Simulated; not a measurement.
Two structures of C2H10OSi, singlet, reached by relaxing down either side of one saddle point (PBE0-D4/def2-TZVP). Energies are electronic, without zero-point energy. Basis: def2-TZVPP and def2-QZVPP; cores frozen in the correlated methods. Extrapolation: Hartree–Fock as exp(−7.88 √X), correlation as X^−2.97. First:

| atom | x (Å) | y (Å) | z (Å) |
| --- | --- | --- | --- |
| Si1 | -1.6625 | -0.1667 | 0.3341 |
| C2 | -0.7350 | -1.4014 | 1.3808 |
| H3 | -1.5682 | -0.5087 | -1.1156 |
| H4 | -3.1111 | -0.1472 | 0.6808 |
| H5 | -1.1352 | 1.2132 | 0.5129 |
| H6 | 0.6604 | -0.1337 | -1.6284 |
| O7 | 1.3709 | -0.0555 | -0.9871 |
| C8 | 1.8446 | 1.2730 | -0.9992 |
| H9 | -1.1368 | -2.4078 | 1.2445 |
| H10 | -0.8120 | -1.1458 | 2.4400 |
| H11 | 0.3182 | -1.4021 | 1.0949 |
| H12 | 1.0646 | 1.9929 | -0.7243 |
| H13 | 2.6427 | 1.3350 | -0.2590 |
| H14 | 2.2594 | 1.5548 | -1.9742 |

Second:

```
14
angstrom
Si -0.9677 1.5515 0.4369
C 0.1232 -2.2656 0.8581
H -1.4521 2.7963 -0.2239
H -1.8820 0.4409 0.0497
H -0.9542 1.7212 1.9076
H 0.7161 -1.3516 0.8716
O 0.5793 1.2208 -0.0076
C 0.9353 0.9553 -1.3441
H -0.2879 -2.4191 -0.1398
H -0.6941 -2.1790 1.5740
H 0.7506 -3.1154 1.1259
H 0.4236 0.0639 -1.7256
H 0.6983 1.8018 -1.9994
H 2.0115 0.7792 -1.3834
```

(1) Which bonds change from the first to the second?

(2) Give the saddle point's structure and its height above each. (An estimate is asked for; the value comes from the calculation.)

No T1 diagnostic of these runs exceeds 0.012.

Answers

(1) CH₆Si ([CH3][SiH3]) + CH₄O ([CH3][OH]) → CH₆OSi ([CH3][O][SiH3]) + CH₄; bonds formed: Si1–O7, C2–H6; bonds broken: Si1–C2, H6–O7.

(2) The calculation gives: 2.021 eV above the first and 2.928 eV above the second (CCSD(T) at an estimated basis limit (MP2 extrapolated from triple and quadruple zeta, plus CCSD(T) − MP2 in triple zeta)).
Si1  (-0.895, 0.549, 0.625)
C2  (-0.248, -1.554, 0.875)
H3  (-1.049, 1.939, 0.042)
H4  (-2.170, -0.057, 0.136)
H5  (-0.864, 0.813, 2.084)
H6  (0.623, -0.552, 0.134)
O7  (0.789, 0.502, -0.140)
C8  (1.105, 0.952, -1.452)
H9  (-0.673, -2.194, 0.097)
H10  (-0.889, -1.635, 1.755)
H11  (0.715, -1.986, 1.186)
H12  (0.702, 0.269, -2.204)
H13  (0.666, 1.941, -1.588)
H14  (2.188, 1.014, -1.550)
(Å)

Labels in which every atom is bracketed show which atoms are joined, not bond orders.

For scale, one of the runs: CCSD(T)/def2-TZVPP, 275 basis functions, launched by `dft run in.yaml --threads 8 --pin off --events-out ev --progress --plain --max-ram 19148MiB`. Time: 100 s of wall clock on 8 CPU threads of an Arm Neoverse V2; the host was shared. Peak host memory: 7.6 GiB.
